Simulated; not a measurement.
The radon ion Rn3+, configuration [Xe] 4f14 5d10 6s1 6p3 5f1 (not the ground configuration).

Calculated with a radial shooting solver on a logarithmic mesh with Libxc functionals: scalar-relativistic Kohn-Sham, PBE, spin-polarised, spherical densities, finite nucleus; open shells are filled with parallel spins first (spin-orbit coupling, left out, can overturn this in heavy ions); Fermi nuclear charge, rms radius 5.6915 fm.

Energy parts (eV):
total: -640663.53
kinetic: 734107.39
electron-nucleus: -1604178.32
Hartree: 240795.59
exchange-correlation: -11388.19

Orbitals (lengths in bohr, moments of r in powers of bohr; <r^-3> diverges for s and p1/2; r(max) is where P^2 peaks):
orbital  occ.  eigenvalue (eV)    r(max)       <r^4>      <r>  <r^-3>
1s up       1        -98586.03  0.009128   2.784e-07  0.01504       -
1s down     1        -98585.89  0.009128   2.784e-07  0.01504       -
2s up       1        -17981.66   0.05343  0.00003936  0.06326       -
2s down     1        -17981.60   0.05343  0.00003936  0.06326       -
2p up       3        -15259.66   0.04490  0.00003375  0.05800   35850
2p down     3        -15259.57   0.04490  0.00003375  0.05800   35850
3s up       1        -4435.439    0.1508    0.001400   0.1632       -
3s down     1        -4435.333    0.1508    0.001400   0.1632       -
3p up       3        -3665.307    0.1519    0.001599   0.1660    8469
3p down     3        -3665.194    0.1519    0.001599   0.1660    8469
3d up       5        -2925.637    0.1239    0.001228   0.1506   995.1
3d down     5        -2925.538    0.1239    0.001228   0.1506   995.2
4s up       1        -1082.803    0.3375     0.02956   0.3567       -
4s down     1        -1082.653    0.3375     0.02955   0.3567       -
4p up       3        -830.5158    0.3577     0.04010   0.3816    2141
4p down     3        -830.3588    0.3577     0.04008   0.3816    2141
4d up       5        -552.7930    0.3621     0.05223   0.3987   225.5
4d down     5        -552.6175    0.3622     0.05220   0.3987   225.5
4f up       7        -250.1015    0.3207     0.07181   0.4071   48.00
4f down     7        -249.9021    0.3207     0.07167   0.4069   48.02
5s up       1        -234.6280    0.7196      0.6203   0.7689       -
5s down     1        -234.1710    0.7198      0.6167   0.7683       -
5p up       3        -160.9586    0.8004       1.056   0.8706   445.9
5p down     3        -160.3887    0.8004       1.037   0.8681   447.7
5d up       5         -79.4016    0.9347       2.722    1.073   34.56
5d down     5         -78.2350    0.9316       2.553    1.060   35.42
6s up       1         -53.6310     1.621       17.23    1.769       -
6s down     0         -49.8637     1.600       16.82    1.754       -
6p up       3         -37.1119     1.931       36.58    2.127   68.07
6p down     0         -33.0391     1.923       37.37    2.129   68.54
5f up       1         -16.8437     1.765       76.32    2.291   1.489

The highest occupied level is 5f up at -16.844 eV. The configuration is held as typed, so some empty levels lie below it. The spin density at the nucleus is 623.1 e/bohr^3 (1s -0.2, 2s 1.4, 3s 0.6, 4s 0.7, 5s -2.2, 6s 622.8). The electron density at the nucleus is 4.093e+06 e/bohr^3 (large components only). The density falls to 0.001 e/bohr^3 at r = 3.93 bohr. Summed over all electrons, <r^2> = 50.75 bohr^2, which gives a Langevin (diamagnetic) susceptibility term of -40.2 x 10^-6 cm^3/mol. Spin moment in Bohr magnetons: 5.

Cost: the calculation behind this took 0.34 s (wall time) on one thread (processor not recorded).
